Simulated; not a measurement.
The hassium ion Hs14+, configuration [Rn] 5f8 (the NIST ground configuration).

All-electron calculation, non-relativistic Kohn-Sham, LDA (Slater exchange, Perdew-Wang correlation), spin-unpolarised, spherical densities, point nucleus; relativity is left out, which matters for an element this heavy. Program: a radial shooting solver on a logarithmic mesh with Libxc functionals.

Energy parts (hartree):
| part | energy |
|---|---|
| total | -37479.3614 |
| kinetic | 37471.2453 |
| electron-nucleus | -87910.6384 |
| Hartree | 13501.4762 |
| exchange-correlation | -541.4446 |

Orbitals (lengths in bohr, moments of r in powers of bohr; r(max) is where P^2 peaks):
| orbital | occ. | eigenvalue (hartree) | r(max) | <r^4> |
|---|---|---|---|---|
| 1s | 2 | -5158.544 | 0.009296 | 1.718e-07 |
| 2s | 2 | -933.4061 | 0.05008 | 0.00002620 |
| 2p | 6 | -908.3560 | 0.03867 | 0.00001608 |
| 3s | 2 | -256.1370 | 0.1340 | 0.0008008 |
| 3p | 6 | -243.4101 | 0.1251 | 0.0006830 |
| 3d | 10 | -219.5466 | 0.09682 | 0.0004213 |
| 4s | 2 | -78.13951 | 0.2862 | 0.01375 |
| 4p | 6 | -71.92639 | 0.2817 | 0.01365 |
| 4d | 10 | -60.23710 | 0.2674 | 0.01303 |
| 4f | 14 | -43.80597 | 0.2198 | 0.01072 |
| 5s | 2 | -25.92331 | 0.5607 | 0.1902 |
| 5p | 6 | -23.22029 | 0.5695 | 0.2125 |
| 5d | 10 | -18.30589 | 0.5882 | 0.2727 |
| 5f | 8 | -12.00542 | 0.6247 | 0.4634 |
| 6s | 2 | -10.74572 | 1.075 | 2.413 |
| 6p | 6 | -9.69526 | 1.122 | 2.932 |

The highest occupied level is 6p at -263.82 eV. Virial ratio -V/T = 2.00022.

The run behind this took 0.13 s on one thread (processor not recorded).
